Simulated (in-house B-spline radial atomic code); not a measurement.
How numerical settings move a run on Ac IV (Ac3+), [Xe] 4f14 5d10 6s2 6p6. Computed with a B-spline radial code for spherical atoms: Dirac-Kohn-Sham BLYP, spherical fractional occupations, Fermi nucleus of rms radius 5.66974 fm.

Command:
```bash
python run_scf.py task.json out
```
Settings of the sound reference run:
```
Z                89
electrons        86
configuration    [Xe] 4f14 5d10 6s2 6p6
hamiltonian      dirac
method           b88,lyp
spin_polarised   False
nucleus          fermi
rms_radius       5.669742
mass_number      227
atomic_mass      227.0278
speed_of_light   137.036
knot_spacing     0.22
spline_order     8
gauss_points     12
box_radius       16.22
max_iterations   70
damping          0.5
damped_steps     3
diis_vectors     10
tolerance        1e-08
start            Thomas-Fermi
```

Time taken, with all properties: 2.4 s on 1 thread of Arm Neoverse N1 (shared host).

It converges in 10 iterations to -25773.430940 hartree, with 6p3/2 at -39.118 eV. The other runs change the listed settings, some to values that make no sense; their results aren't properties of the atom or ion. Radii are in bohr (the nuclear one in fm), a minus after a letter asks for a j subshell, and «unchanged» means within 1e-8 hartree. The run stops when the residual is below 10 × tolerance × max(1, Z/10), or a noise floor if that is larger, and the energy moves by less than 1e-8 × √|E| hartree; so very loose and very tight tolerances often act alike.

```tsv
changed settings	outcome
box_radius = 0.97, max_iterations = 100, tolerance = 1e-06	converged in 8 iterations, energy +4.52e+02 hartree from the reference, 6p3/2 level +1.3e+03 eV (the program warns: 6p3/2 has a positive eigenvalue: unbound, held by the box; 5s1/2 has a positive eigenvalue: unbound, held by the box)
first_knot = 1.12e-06	converged in 9 iterations, energy -4.53e-06 hartree from the reference, 6p3/2 level -5.7e-05 eV
damping = 0.2	converged in 9 iterations, energy unchanged, 6p3/2 level -1.6e-06 eV
max_iterations = 8, damped_steps = 8, diis_vectors = 20, start = bare nucleus	not converged after 8 iterations, last residual 1.6e-02, last energy +2.19e-03 hartree from the reference
first_knot = 1.12e-05	converged in 10 iterations, energy +1.60e-06 hartree from the reference, 6p3/2 level +1.1e-06 eV
damping = 0.8	converged in 10 iterations, energy unchanged, 6p3/2 level +8.5e-06 eV
first_knot = 0.0112	converged in 10 iterations, energy +1.96e+01 hartree from the reference, 6p3/2 level +4.1e-02 eV
tolerance = 1e-13	converged in 10 iterations, energy unchanged
damping = 0	converged in 9 iterations, energy unchanged, 6p3/2 level +4.7e-06 eV
knot_spacing = 2, spline_order = 10, box_radius = 4.87, max_iterations = 100, start = bare nucleus	converged in 11 iterations, energy +1.33e+03 hartree from the reference, 6p3/2 level +6.3e-02 eV (the program warns: 6p3/2 reaches the box edge; 1s1/2 reaches the box edge)
damping = 0.95	converged in 10 iterations, energy unchanged, 6p3/2 level +3.0e-05 eV
electrons = 87, configuration = [Xe] 4f14 5d10 6s2 6p6 3f1, max_iterations = 100	stopped with error: there is no 3f shell
first_knot = 0.0337	converged in 10 iterations, energy +2.02e+02 hartree from the reference, 6p3/2 level +5.1e-01 eV
electrons = 87, configuration = [Xe] 4f14 5d10 6s2 6p7, max_iterations = 60	stopped with error: shell 6p holds at most 6 electrons
```

(1) What happens with knot_spacing = 1.4, box_radius = 32.44, max_iterations = 50, start = bare nucleus?

(2) What happens with box_radius = 8.11, max_iterations = 100, diis_vectors = 0?

(3) What happens with first_knot = 0.00337?

(4) What happens with tolerance = 1e-06?

## Answers

(1) Converged in 8 iterations, energy +2.57e+03 hartree from the reference, 6p3/2 level +9.5e+00 eV (the program warns: 6p3/2 reaches the box edge; 2s1/2 reaches the box edge).

(2) Converged in 17 iterations, energy +1.36e-06 hartree from the reference, 6p3/2 level +7.8e-05 eV (the program warns: 6p3/2 reaches the box edge; 6p1/2 reaches the box edge).

(3) Converged in 10 iterations, energy +5.10e+00 hartree from the reference, 6p3/2 level +6.5e-04 eV.

(4) Converged in 8 iterations, energy +1.80e-08 hartree from the reference, 6p3/2 level +9.0e-04 eV.
